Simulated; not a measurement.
The lead ion Pb2+, 80 electrons, occupied as [Hg].

All-electron calculation, Dirac Kohn-Sham, PBE, spin-unpolarised, spherical densities, finite nucleus; Fermi nuclear charge, rms radius 5.5012 fm. Program: a radial shooting solver on a logarithmic mesh with Libxc functionals.

Energy parts (eV):
total: -569313.72
kinetic: 661997.08
electron-nucleus: -1439020.80
Hartree: 218314.40
exchange-correlation: -10604.40

Orbitals (lengths in bohr, moments of r in powers of bohr; <r^-3> diverges for s and p1/2; r(max) is where P^2 peaks):
1s1/2: occ. 2; eigenvalue (eV) -87934.27; <r^4> 3.540e-07; r(max) 0.009845; <r^2> 0.0003576
2s1/2: occ. 2; eigenvalue (eV) -15729.36; <r^4> 0.00005073; r(max) 0.05739; <r^2> 0.005367
2p1/2: occ. 2; eigenvalue (eV) -15112.84; <r^4> 0.00002987; r(max) 0.04198; <r^2> 0.003775
2p3/2: occ. 4; eigenvalue (eV) -12923.56; <r^4> 0.00004820; r(max) 0.04970; <r^-3> 23390; <r^2> 0.004956
3s1/2: occ. 2; eigenvalue (eV) -3788.214; <r^4> 0.001831; r(max) 0.1615; <r^2> 0.03477
3p1/2: occ. 2; eigenvalue (eV) -3508.393; <r^4> 0.001585; r(max) 0.1504; <r^2> 0.03159
3p3/2: occ. 4; eigenvalue (eV) -3019.943; <r^4> 0.002253; r(max) 0.1660; <r^-3> 5523; <r^2> 0.03792
3d3/2: occ. 4; eigenvalue (eV) -2557.449; <r^4> 0.001477; r(max) 0.1289; <r^-3> 969.3; <r^2> 0.02892
3d5/2: occ. 6; eigenvalue (eV) -2453.491; <r^4> 0.001640; r(max) 0.1331; <r^-3> 791.2; <r^2> 0.03064
4s1/2: occ. 2; eigenvalue (eV) -870.5637; <r^4> 0.04011; r(max) 0.3629; <r^2> 0.1668
4p1/2: occ. 2; eigenvalue (eV) -749.1485; <r^4> 0.04229; r(max) 0.3603; <r^2> 0.1691
4p3/2: occ. 4; eigenvalue (eV) -629.5894; <r^4> 0.05919; r(max) 0.3919; <r^-3> 1358; <r^2> 0.2003
4d3/2: occ. 4; eigenvalue (eV) -431.1993; <r^4> 0.06834; r(max) 0.3832; <r^-3> 216.3; <r^2> 0.2083
4d5/2: occ. 6; eigenvalue (eV) -408.8808; <r^4> 0.07552; r(max) 0.3928; <r^-3> 172.4; <r^2> 0.2190
5s1/2: occ. 2; eigenvalue (eV) -160.4131; <r^4> 0.9646; r(max) 0.7902; <r^2> 0.8187
4f5/2: occ. 6; eigenvalue (eV) -152.0976; <r^4> 0.1160; r(max) 0.3477; <r^-3> 37.88; <r^2> 0.2434
4f7/2: occ. 8; eigenvalue (eV) -147.0662; <r^4> 0.1226; r(max) 0.3521; <r^-3> 35.88; <r^2> 0.2503
5p1/2: occ. 2; eigenvalue (eV) -118.9647; <r^4> 1.309; r(max) 0.8284; <r^2> 0.9400
5p3/2: occ. 4; eigenvalue (eV) -96.6353; <r^4> 1.934; r(max) 0.9055; <r^-3> 249.5; <r^2> 1.139
5d3/2: occ. 4; eigenvalue (eV) -39.4119; <r^4> 5.850; r(max) 1.054; <r^-3> 26.05; <r^2> 1.860
5d5/2: occ. 6; eigenvalue (eV) -36.7986; <r^4> 6.789; r(max) 1.086; <r^-3> 20.16; <r^2> 1.997
6s1/2: occ. 2; eigenvalue (eV) -27.4189; <r^4> 42.19; r(max) 1.920; <r^2> 5.325

The highest occupied level is 6s1/2 at -27.419 eV. The density falls to 0.001 e/bohr^3 at r = 3.68 bohr. The electron density at the nucleus is 2.736e+06 e/bohr^3.

Time and hardware: the run behind this took 0.15 s of wall time on one thread (processor not recorded).
